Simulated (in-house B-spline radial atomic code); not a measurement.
Successive ionisation energies of astatine; each step leads to the configuration of the next row (after the last: [Kr] 4d10 4f5/2(3)). Dirac energy differences include first-order Breit, QED and recoil terms. NIST's values go from ground level to ground level; the uncertainty of those that are theory runs from under 0.1 % in few-electron ions to several per cent in heavy many-electron ones. Computed with an all-electron radial atomic-structure program (B-spline basis): Dirac-Hartree-Fock, jj configuration that fills j = l - 1/2 first, finite nuclei.

A number in brackets counts the electrons of a j subshell.

```json
{"ion": "At19+", "configuration": "[Kr] 4d10 4f14 5s2 5p1/2(2) 5p3/2(2)", "ionisation energy (eV)": "492.3", "tabulated value (eV)": "510", "computed minus tabulated (eV)": "-17.7", "highest orbital": "5p3/2", "largest mean radius (bohr)": "0.82617"}
{"ion": "At20+", "configuration": "[Kr] 4d10 4f14 5s2 5p1/2(2) 5p3/2(1)", "ionisation energy (eV)": "520.0", "tabulated value (eV)": "540", "computed minus tabulated (eV)": "-20.0", "highest orbital": "5p3/2", "largest mean radius (bohr)": "0.81885"}
{"ion": "At21+", "configuration": "[Kr] 4d10 4f14 5s2 5p1/2(2)", "ionisation energy (eV)": "585.7", "tabulated value (eV)": "600", "computed minus tabulated (eV)": "-14.3", "highest orbital": "5p1/2", "largest mean radius (bohr)": "0.75876"}
{"ion": "At22+", "configuration": "[Kr] 4d10 4f14 5s2 5p1/2(1)", "ionisation energy (eV)": "617.0", "tabulated value (eV)": "630", "computed minus tabulated (eV)": "-13.0", "highest orbital": "5p1/2", "largest mean radius (bohr)": "0.75185"}
{"ion": "At23+", "configuration": "[Kr] 4d10 4f14 5s2", "ionisation energy (eV)": "695.0", "tabulated value (eV)": "720", "computed minus tabulated (eV)": "-25.0", "highest orbital": "5s1/2", "largest mean radius (bohr)": "0.72436"}
{"ion": "At24+", "configuration": "[Kr] 4d10 4f14 5s1", "ionisation energy (eV)": "?", "tabulated value (eV)": "?", "computed minus tabulated (eV)": "?", "highest orbital": "?", "largest mean radius (bohr)": "?"}
{"ion": "At25+", "configuration": "[Kr] 4d10 4f14", "ionisation energy (eV)": "840.0", "tabulated value (eV)": "790", "computed minus tabulated (eV)": "50.0", "highest orbital": "4f7/2", "largest mean radius (bohr)": "0.4014"}
{"ion": "At26+", "configuration": "[Kr] 4d10 4f5/2(6) 4f7/2(7)", "ionisation energy (eV)": "892.8", "tabulated value (eV)": "860", "computed minus tabulated (eV)": "32.8", "highest orbital": "4f7/2", "largest mean radius (bohr)": "0.39866"}
{"ion": "At27+", "configuration": "[Kr] 4d10 4f5/2(6) 4f7/2(6)", "ionisation energy (eV)": "946.8", "tabulated value (eV)": "920", "computed minus tabulated (eV)": "26.8", "highest orbital": "4f7/2", "largest mean radius (bohr)": "0.39592"}
{"ion": "At28+", "configuration": "[Kr] 4d10 4f5/2(6) 4f7/2(5)", "ionisation energy (eV)": "1001.9", "tabulated value (eV)": "990", "computed minus tabulated (eV)": "11.9", "highest orbital": "4f7/2", "largest mean radius (bohr)": "0.39319"}
{"ion": "At29+", "configuration": "[Kr] 4d10 4f5/2(6) 4f7/2(4)", "ionisation energy (eV)": "1058.1", "tabulated value (eV)": "1050", "computed minus tabulated (eV)": "8.1", "highest orbital": "4f7/2", "largest mean radius (bohr)": "0.39046"}
{"ion": "At30+", "configuration": "[Kr] 4d10 4f5/2(6) 4f7/2(3)", "ionisation energy (eV)": "1115.4", "tabulated value (eV)": "1120", "computed minus tabulated (eV)": "-4.6", "highest orbital": "4f7/2", "largest mean radius (bohr)": "0.38774"}
{"ion": "At31+", "configuration": "[Kr] 4d10 4f5/2(6) 4f7/2(2)", "ionisation energy (eV)": "1173.8", "tabulated value (eV)": "1180", "computed minus tabulated (eV)": "-6.2", "highest orbital": "4f7/2", "largest mean radius (bohr)": "0.38504"}
{"ion": "At32+", "configuration": "[Kr] 4d10 4f5/2(6) 4f7/2(1)", "ionisation energy (eV)": "1233.2", "tabulated value (eV)": "1250", "computed minus tabulated (eV)": "-16.8", "highest orbital": "4f7/2", "largest mean radius (bohr)": "0.38235"}
{"ion": "At33+", "configuration": "[Kr] 4d10 4f5/2(6)", "ionisation energy (eV)": "?", "tabulated value (eV)": "?", "computed minus tabulated (eV)": "?", "highest orbital": "?", "largest mean radius (bohr)": "?"}
{"ion": "At34+", "configuration": "[Kr] 4d10 4f5/2(5)", "ionisation energy (eV)": "?", "tabulated value (eV)": "?", "computed minus tabulated (eV)": "?", "highest orbital": "?", "largest mean radius (bohr)": "?"}
{"ion": "At35+", "configuration": "[Kr] 4d10 4f5/2(4)", "ionisation energy (eV)": "1433.4", "tabulated value (eV)": "1450", "computed minus tabulated (eV)": "-16.6", "highest orbital": "4f5/2", "largest mean radius (bohr)": "0.37395"}
```

Question: Fill in the row of At24+.

Answer: ionisation energy (eV): 727.9; tabulated value (eV): 750; computed minus tabulated (eV): -22.1; highest orbital: 5s1/2; largest mean radius (bohr): 0.71866.

Question: Fill in the row of At33+.

Answer: ionisation energy (eV): 1308.7; tabulated value (eV): 1320; computed minus tabulated (eV): -11.3; highest orbital: 4f5/2; largest mean radius (bohr): 0.37967.

Question: Fill in the row of At34+.

Answer: ionisation energy (eV): 1370.5; tabulated value (eV): 1380; computed minus tabulated (eV): -9.5; highest orbital: 4f5/2; largest mean radius (bohr): 0.3768.

Run times: 18 timed runs behind this took 0.46 to 1.7 s of wall time each (median 0.92 s), on one thread (processor not recorded).
